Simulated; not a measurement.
## Nudged elastic band run: C$_{2}$H$_{6}$GaNO

input.yaml

```yaml
crystal:
  periodic: [false, false, false]
  atoms:
    - { symbol: C, position_ang: [-0.330863, 1.459268, 1.241222] }
    - { symbol: "N", position_ang: [-0.70263, 0.391338, 0.660896] }
    - { symbol: C, position_ang: [0.191328, -0.728272, 0.599457] }
    - { symbol: Ga, position_ang: [0.554437, -1.062099, -1.329608] }
    - { symbol: O, position_ang: [-0.525317, -0.139631, -2.409644] }
    - { symbol: H, position_ang: [0.65297, 1.566928, 1.747154] }
    - { symbol: H, position_ang: [-1.002995, 2.329744, 1.256159] }
    - { symbol: H, position_ang: [-0.336811, -1.640549, 0.935811] }
    - { symbol: H, position_ang: [1.11563, -0.624356, 1.209151] }
    - { symbol: H, position_ang: [1.587846, -1.995416, -2.017797] }
    - { symbol: H, position_ang: [-1.138196, 0.385946, -1.8722] }
basis:
  gaussian: { orbitals: def2-SVP }
hamiltonian:
  xc: r2scan
neb:
  order_check: false
  images: 7
  f_tol: 0.03
  max_iterations: 41
  final_atoms:
    - { symbol: C, position_ang: [-0.32991118, 1.45962611, 1.24064618] }
    - { symbol: "N", position_ang: [-0.70195765, 0.39321892, 0.65786743] }
    - { symbol: C, position_ang: [0.19041724, -0.72812873, 0.59898431] }
    - { symbol: Ga, position_ang: [0.55582705, -1.06186461, -1.32975643] }
    - { symbol: O, position_ang: [-0.52542023, -0.14028532, -2.40911998] }
    - { symbol: H, position_ang: [-0.9996232, 2.33216051, 1.2526382] }
    - { symbol: H, position_ang: [0.65207883, 1.56412031, 1.75058198] }
    - { symbol: H, position_ang: [-0.34067236, -1.63925846, 0.93396865] }
    - { symbol: H, position_ang: [1.11267606, -0.62539864, 1.21184619] }
    - { symbol: H, position_ang: [1.58962771, -1.99359282, -2.01925549] }
    - { symbol: H, position_ang: [-1.13764328, 0.38230372, -1.86780005] }
  initial_path:
    images:
      - { positions_ang: [[-0.330863, 1.459268, 1.241222], [-0.70263, 0.391338, 0.660896], [0.191328, -0.728272, 0.599457], [0.554437, -1.062099, -1.329608], [-0.525317, -0.139631, -2.409644], [0.65297, 1.566928, 1.747154], [-1.002995, 2.329744, 1.256159], [-0.336811, -1.640549, 0.935811], [1.11563, -0.624356, 1.209151], [1.587846, -1.995416, -2.017797], [-1.138196, 0.385946, -1.8722]] }
      - { positions_ang: [[-0.29447964, 1.43350228, 1.16332827], [-0.70136312, 0.34672255, 0.77526083], [0.14848069, -0.78454453, 0.62881551], [0.54353337, -1.04882884, -1.31453595], [-0.48786156, -0.18359753, -2.37375967], [0.40561909, 1.67267164, 1.33434345], [-0.64499291, 2.19860589, 1.38391547], [-0.38923803, -1.68898568, 0.91314914], [1.07580814, -0.72800856, 1.26044685], [1.5453819, -1.64525323, -1.83558039], [-1.13548895, 0.37061701, -1.91478251]] }
      - { positions_ang: [[-0.25809627, 1.40773656, 1.08543455], [-0.70009623, 0.3021071, 0.88962566], [0.10563338, -0.84081706, 0.65817401], [0.53262975, -1.03555869, -1.29946389], [-0.45040611, -0.22756405, -2.33787534], [0.15826819, 1.77841528, 0.9215329], [-0.28699082, 2.06746778, 1.51167194], [-0.44166506, -1.73742237, 0.89048728], [1.03598629, -0.83166113, 1.31174269], [1.50291781, -1.29509046, -1.65336379], [-1.13278191, 0.35528802, -1.95736502]] }
      - { positions_ang: [[-0.22171291, 1.38197084, 1.00754082], [-0.69882935, 0.25749165, 1.00399049], [0.06278607, -0.89708959, 0.68753252], [0.52172612, -1.02228853, -1.28439184], [-0.41295067, -0.27153058, -2.301991], [-0.08908272, 1.88415893, 0.50872235], [0.07101126, 1.93632967, 1.63942841], [-0.49409209, -1.78585905, 0.86782542], [0.99616443, -0.93531369, 1.36303854], [1.46045371, -0.94492769, -1.47114718], [-1.13007486, 0.33995903, -1.99994753]] }
      - { positions_ang: [[-0.18532955, 1.35620512, 0.9296471], [-0.69756246, 0.2128762, 1.11835532], [0.01993877, -0.95336212, 0.71689102], [0.5108225, -1.00901837, -1.26931978], [-0.37549523, -0.3154971, -2.26610667], [-0.33643362, 1.98990257, 0.0959118], [0.42901335, 1.80519157, 1.76718488], [-0.54651912, -1.83429573, 0.84516356], [0.95634258, -1.03896626, 1.41433438], [1.41798961, -0.59476491, -1.28893058], [-1.12736782, 0.32463004, -2.04253004]] }
      - { positions_ang: [[-0.22147496, 1.38206037, 1.00739687], [-0.69866126, 0.25796188, 1.00323335], [0.06255838, -0.89705377, 0.68741434], [0.52207364, -1.02222993, -1.28442894], [-0.41297648, -0.27169416, -2.30186], [-0.50223102, 2.07546705, 0.3850934], [0.48477972, 1.74492375, 1.76303415], [-0.49505743, -1.78553642, 0.86736484], [0.99542595, -0.93557435, 1.36371233], [1.46089914, -0.94447189, -1.4715118], [-1.12993668, 0.33904846, -1.99884754]] }
      - { positions_ang: [[-0.25762036, 1.40791562, 1.08514664], [-0.69976006, 0.30304756, 0.88811137], [0.105178, -0.84074542, 0.65793767], [0.53332477, -1.03544149, -1.29953811], [-0.45045773, -0.22789121, -2.33761333], [-0.66802841, 2.16103154, 0.674275], [0.54054609, 1.68465594, 1.75888343], [-0.44359574, -1.7367771, 0.88956611], [1.03450932, -0.83218245, 1.31309029], [1.50380866, -1.29417887, -1.65409303], [-1.13250555, 0.35346688, -1.95516504]] }
      - { positions_ang: [[-0.29376577, 1.43377086, 1.16289641], [-0.70085885, 0.34813324, 0.7729894], [0.14779762, -0.78443708, 0.62846099], [0.54457591, -1.04865305, -1.31464727], [-0.48793898, -0.18408826, -2.37336665], [-0.83382581, 2.24659602, 0.9634566], [0.59631246, 1.62438813, 1.7547327], [-0.39213405, -1.68801778, 0.91176738], [1.07359269, -0.72879054, 1.26246824], [1.54671818, -1.64388584, -1.83667426], [-1.13507441, 0.3678853, -1.91148254]] }
      - { positions_ang: [[-0.32991118, 1.45962611, 1.24064618], [-0.70195765, 0.39321892, 0.65786743], [0.19041724, -0.72812873, 0.59898431], [0.55582705, -1.06186461, -1.32975643], [-0.52542023, -0.14028532, -2.40911998], [-0.9996232, 2.33216051, 1.2526382], [0.65207883, 1.56412031, 1.75058198], [-0.34067236, -1.63925846, 0.93396865], [1.11267606, -0.62539864, 1.21184619], [1.58962771, -1.99359282, -2.01925549], [-1.13764328, 0.38230372, -1.86780005]] }
```

Command:

```bash
$ dft run input.yaml --threads 2 --pin off --max-ram 3072MiB --backend cpu --events-out ev --progress --plain --runs-dir out
```

Output, in part (warnings, iteration lines):

```
NEB end point (image 0): max|allowed force component| = 6.195e-3 eV/Å (the criterion of neb.relax_end_points is 1.000e-2)
NEB end point (image 8): max|allowed force component| = 1.060e-2 eV/Å (the criterion of neb.relax_end_points is 1.000e-2)
NEB iter   1: max|band force component| = 7.456e1 eV/Å  barrier→ = 26.7699 eV  barrier← = 26.7699 eV  Δτ_max = 0.2000 Å  (310 SCF iters)
NEB iter   2: max|band force component| = 1.962e1 eV/Å  barrier→ = 8.0102 eV  barrier← = 8.0102 eV  Δτ_max = 0.2000 Å  (257 SCF iters)
NEB iter   3: max|band force component| = 1.203e1 eV/Å  barrier→ = 3.9974 eV  barrier← = 3.9974 eV  Δτ_max = 0.1964 Å  (263 SCF iters)
NEB iter   4: max|band force component| = 5.200e0 eV/Å  barrier→ = 1.9149 eV  barrier← = 1.9149 eV  Δτ_max = 0.1997 Å  (253 SCF iters)
NEB iter   5: max|band force component| = 2.332e0 eV/Å  barrier→ = 1.8455 eV  barrier← = 1.8455 eV  Δτ_max = 0.2000 Å  (231 SCF iters)
NEB iter   6: max|band force component| = 1.373e0 eV/Å  barrier→ = 1.9675 eV  barrier← = 1.9675 eV  Δτ_max = 0.1947 Å  (237 SCF iters)
NEB iter   7: max|band force component| = 1.518e0 eV/Å  barrier→ = 1.6122 eV  barrier← = 1.6122 eV  Δτ_max = 0.1011 Å  (232 SCF iters)
NEB iter   8: max|band force component| = 1.177e0 eV/Å  barrier→ = 1.3064 eV  barrier← = 1.3064 eV  Δτ_max = 0.1008 Å  (221 SCF iters)
NEB iter   9: max|band force component| = 8.449e-1 eV/Å  barrier→ = 0.9996 eV  barrier← = 0.9996 eV  Δτ_max = 0.1002 Å  (223 SCF iters)
NEB iter  10: max|band force component| = 6.246e-1 eV/Å  barrier→ = 0.8526 eV  barrier← = 0.8526 eV  Δτ_max = 0.1000 Å  (223 SCF iters)
NEB iter  11: max|band force component| = 5.592e-1 eV/Å  barrier→ = 0.7243 eV  barrier← = 0.7242 eV  Δτ_max = 0.1000 Å  (218 SCF iters)
NEB iter  12: max|band force component| = 1.010e0 eV/Å  barrier→ = 0.6234 eV  barrier← = 0.6234 eV  CI = image 3  Δτ_max = 0.0999 Å  (219 SCF iters)
NEB iter  13: max|band force component| = 7.782e-1 eV/Å  barrier→ = 0.6697 eV  barrier← = 0.6697 eV  CI = image 3  Δτ_max = 0.2000 Å  (220 SCF iters)
NEB iter  14: max|band force component| = 8.357e-1 eV/Å  barrier→ = 0.7253 eV  barrier← = 0.7253 eV  CI = image 3  Δτ_max = 0.1976 Å  (231 SCF iters)
NEB iter  15: max|band force component| = 1.162e0 eV/Å  barrier→ = 0.8352 eV  barrier← = 0.8352 eV  CI = image 3  Δτ_max = 0.2000 Å  (231 SCF iters)
NEB iter  16: max|band force component| = 1.627e0 eV/Å  barrier→ = 1.3756 eV  barrier← = 1.3756 eV  CI = image 3  Δτ_max = 0.0995 Å  (231 SCF iters)
NEB iter  17: max|band force component| = 1.690e0 eV/Å  barrier→ = 1.3885 eV  barrier← = 1.3885 eV  CI = image 3  Δτ_max = 0.1980 Å  (221 SCF iters)
NEB iter  18: max|band force component| = 1.831e0 eV/Å  barrier→ = 1.4549 eV  barrier← = 1.4549 eV  CI = image 3  Δτ_max = 0.2000 Å  (223 SCF iters)
NEB iter  19: max|band force component| = 1.964e0 eV/Å  barrier→ = 1.5494 eV  barrier← = 1.5494 eV  CI = image 3  Δτ_max = 0.1989 Å  (229 SCF iters)
NEB iter  20: max|band force component| = 2.035e0 eV/Å  barrier→ = 1.8706 eV  barrier← = 1.8706 eV  CI = image 3  Δτ_max = 0.1992 Å  (225 SCF iters)
NEB iter  21: max|band force component| = 1.516e0 eV/Å  barrier→ = 1.8624 eV  barrier← = 1.8624 eV  CI = image 3  Δτ_max = 0.1554 Å  (225 SCF iters)
NEB iter  22: max|band force component| = 1.215e0 eV/Å  barrier→ = 1.6291 eV  barrier← = 1.6291 eV  CI = image 3  Δτ_max = 0.1998 Å  (223 SCF iters)
NEB iter  23: max|band force component| = 1.277e0 eV/Å  barrier→ = 1.4173 eV  barrier← = 1.4173 eV  CI = image 3  Δτ_max = 0.1635 Å  (232 SCF iters)
NEB iter  24: max|band force component| = 1.098e0 eV/Å  barrier→ = 1.2766 eV  barrier← = 1.2766 eV  CI = image 3  Δτ_max = 0.1658 Å  (223 SCF iters)
NEB iter  25: max|band force component| = 5.711e-1 eV/Å  barrier→ = 1.2316 eV  barrier← = 1.2315 eV  CI = image 3  Δτ_max = 0.1995 Å  (222 SCF iters)
NEB iter  26: max|band force component| = 1.082e0 eV/Å  barrier→ = 1.1480 eV  barrier← = 1.1480 eV  CI = image 3  Δτ_max = 0.1004 Å  (218 SCF iters)
NEB iter  27: max|band force component| = 8.221e-1 eV/Å  barrier→ = 1.1494 eV  barrier← = 1.1493 eV  CI = image 3  Δτ_max = 0.2000 Å  (224 SCF iters)
NEB iter  28: max|band force component| = 6.208e-1 eV/Å  barrier→ = 1.1713 eV  barrier← = 1.1713 eV  CI = image 3  Δτ_max = 0.2000 Å  (228 SCF iters)
NEB iter  29: max|band force component| = 9.282e-1 eV/Å  barrier→ = 1.2065 eV  barrier← = 1.2065 eV  CI = image 3  Δτ_max = 0.0990 Å  (227 SCF iters)
NEB iter  30: max|band force component| = 1.085e0 eV/Å  barrier→ = 1.1835 eV  barrier← = 1.1835 eV  CI = image 3  Δτ_max = 0.0499 Å  (223 SCF iters)
NEB iter  31: max|band force component| = 1.010e0 eV/Å  barrier→ = 1.1805 eV  barrier← = 1.1805 eV  CI = image 3  Δτ_max = 0.0996 Å  (223 SCF iters)
NEB iter  32: max|band force component| = 3.514e-1 eV/Å  barrier→ = 1.1532 eV  barrier← = 1.1532 eV  CI = image 3  Δτ_max = 0.1993 Å  (221 SCF iters)
NEB iter  33: max|band force component| = 1.008e0 eV/Å  barrier→ = 1.1932 eV  barrier← = 1.1932 eV  CI = image 3  Δτ_max = 0.0987 Å  (225 SCF iters)
NEB iter  34: max|band force component| = 1.097e0 eV/Å  barrier→ = 1.1295 eV  barrier← = 1.1295 eV  CI = image 3  Δτ_max = 0.0995 Å  (216 SCF iters)
NEB iter  35: max|band force component| = 7.982e-1 eV/Å  barrier→ = 1.1294 eV  barrier← = 1.1294 eV  CI = image 3  Δτ_max = 0.1976 Å  (226 SCF iters)
NEB iter  36: max|band force component| = 3.076e-1 eV/Å  barrier→ = 1.1462 eV  barrier← = 1.1462 eV  CI = image 3  Δτ_max = 0.1986 Å  (208 SCF iters)
NEB iter  37: max|band force component| = 4.303e-1 eV/Å  barrier→ = 1.1791 eV  barrier← = 1.1791 eV  CI = image 3  Δτ_max = 0.1994 Å  (230 SCF iters)
NEB iter  38: max|band force component| = 8.593e-1 eV/Å  barrier→ = 1.2321 eV  barrier← = 1.2321 eV  CI = image 3  Δτ_max = 0.0999 Å  (225 SCF iters)
NEB iter  39: max|band force component| = 6.098e-1 eV/Å  barrier→ = 1.2013 eV  barrier← = 1.2013 eV  CI = image 3  Δτ_max = 0.1003 Å  (214 SCF iters)
NEB iter  40: max|band force component| = 7.544e-1 eV/Å  barrier→ = 1.2363 eV  barrier← = 1.2363 eV  CI = image 3  Δτ_max = 0.1004 Å  (216 SCF iters)
NEB iter  41: max|band force component| = 4.112e-1 eV/Å  barrier→ = 1.1980 eV  barrier← = 1.1980 eV  CI = image 3  Δτ_max = 0.1001 Å  (225 SCF iters)
Error: NEB band did not converge after 41 iterations: max|band force component| = 4.11e-1 eV/Å (threshold 3.0e-2); raise `neb.max_iterations` in a new run, which can start from the last band evaluated (`neb.initial_path`, with `crystal.atoms` and `neb.final_atoms` set to its first and last images), …
```

The run ended unconverged. The band didn't meet its force threshold, so its energies are provisional: the largest band force was still 0.41 eV/Å, and over the last iterations the top moved between 1.20 and 1.24 eV. Neighbouring images lie up to 2.9 Å apart, so the band is torn or far too coarse.

Final band (atoms are numbered from 1 in the order of the input):

```csv
image,path coordinate (Å),energy (kcal/mol),angle C1–N2–C3 (°)
0,0.00,0.0,120
1,2.45,5.0,121
2,4.89,2.2,120
3,7.33,27.6,178
4,10.20,1.8,120
5,13.06,1.8,119
6,15.92,1.9,120
7,18.78,1.4,120
8,21.63,0.0,120
```

The run took 19 min on 2 threads of Intel(R) Xeon(R) Platinum 8488C (Sapphire Rapids) (shared host), peak memory 0.23 GiB.
